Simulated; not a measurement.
Fractional charge and spin in the 7s shell of hassium: the spin-up occupation runs from 0 to 1 and the spin-down occupation from 0 to 1; the fullest corner is Hs, [Rn] 5f14 6d(up 3, down 3) 7s(up 1, down 1). Method: scalar-relativistic Kohn-Sham, PBE, spin-polarised, spherical densities, point nucleus; computed with a radial shooting solver on a logarithmic mesh with Libxc functionals. Energy (eV) above the fullest corner. The planes named below are the two flat planes that join the four corners, with an edge along up + down = one added electron.

\begin{tabular}{lrrrrr}
down \ up & 0 & 0.25 & 0.5 & 0.75 & 1 \\ \hline
0 & 30.434 & 24.905 & 19.860 & 15.293 & 11.197 \\
0.25 & 24.905 & 19.908 & 15.387 & 11.334 & 7.742 \\
0.5 & 19.860 & 15.387 & 11.379 & 7.829 & 4.729 \\
0.75 & 15.293 & 11.334 & 7.829 & 4.771 & 2.152 \\
1 & 11.197 & 7.742 & 4.729 & 2.152 & 0.000 \\
\end{tabular}

Corners above the fullest one (they belong to Hs+ and the next ion): (up 1, down 0) 11.197 eV, (up 0, down 1) 11.197 eV, (up 0, down 0) 30.434 eV. With half an added electron in each spin the energy lies 0.181 eV from the planes, and with half an added electron in spin up alone -0.956 eV. The planes are only a guide here: the flat-plane condition holds for ground states with one frontier orbital, while this shell lies below other occupied shells, so the corners above the fullest one are inner-hole states and not the ground states of those ions.

Cost: 15 timed runs behind this took 0.43 to 0.46 s of wall time each (median 0.45 s), on one thread (processor not recorded).
